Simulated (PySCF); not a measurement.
Someone meant to run PySCF with PBE/def2-TZVP, TDA on lanthanum atom (La), doublet (typed; the unrestricted solution is spin-contaminated) (core potentials on La).

The PySCF input:
```python
from pyscf import gto, scf, dft, tdscf

mol = gto.Mole()
mol.atom = '''
    La    0.00000000    0.00000000    0.00000000
'''
mol.basis = 'def2-tzvp'
mol.ecp = {'La': 'def2-tzvp'}
mol.spin = 1
mol.verbose = 3
mol.build()

mf = dft.UKS(mol)
mf.xc = 'pbe'
mf.max_cycle = 2
mf.kernel()
td = mf.TDA()
td.nstates = 5
td.kernel()
td.analyze(verbose=3)
```

The log (banner, timings and long lists left out):

```
SCF not converged.
SCF energy = -31.190415921369 after 2 cycles  <S^2> = 0.75987355  2S+1 = 2.0098493

WARN: Ground state SCF is not converged

Excitation energies (eV)
[0.05330866 0.15932369 0.43192839 0.47664966 0.53200863]

** Excitation energies and oscillator strengths **
Excited State   1:      0.05331 eV  23257.80 nm  f=0.0000
Excited State   2:      0.15932 eV   7781.91 nm  f=0.0000
Excited State   3:      0.43193 eV   2870.48 nm  f=0.0074
Excited State   4:      0.47665 eV   2601.16 nm  f=0.0037
Excited State   5:      0.53201 eV   2330.49 nm  f=0.0049
```

Task: Why isn't this the intended calculation, and what should change?

Result: The response ran on an unconverged SCF. The run doesn't converge: `WARN: Ground state SCF is not converged`. Mend: converge the SCF first.
```diff
 mf.xc = 'pbe'
-mf.max_cycle = 2
 mf.kernel()
```
The mended run converges to -31.49209 Eh.
